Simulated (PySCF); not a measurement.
# CH6Si2 (charge 0, multiplicity 1)

The numbers are results of B3LYP-D3(BJ)/def2-TZVP in PySCF, not measurements. In this run the bonds changed from the drawn structure [SiH2]C[SiH2].

```
Item                                    Value
-------------  ------------------------------
HOMO                                 -6.08 eV
dipole moment                          1.75 D
LUMO                                 -1.40 eV
HOMO–LUMO gap                         4.68 eV
total energy                     -620.7337 Ha
cost           around 30 core-seconds (rough)
```

```xyz
9

Si    -0.5199     0.7636    -0.3289
C     -0.2891    -1.0292    -0.0047
Si     1.6181    -0.5768     0.1118
H     -0.9950     1.1788    -1.6635
H     -1.0555     1.6011     0.7570
H     -0.7365    -1.3826     0.9201
H     -0.5304    -1.6850    -0.8367
H      1.0298     1.0925    -0.4547
H      1.4785     0.0377     1.4995
```
Charge 0, spin multiplicity 1.
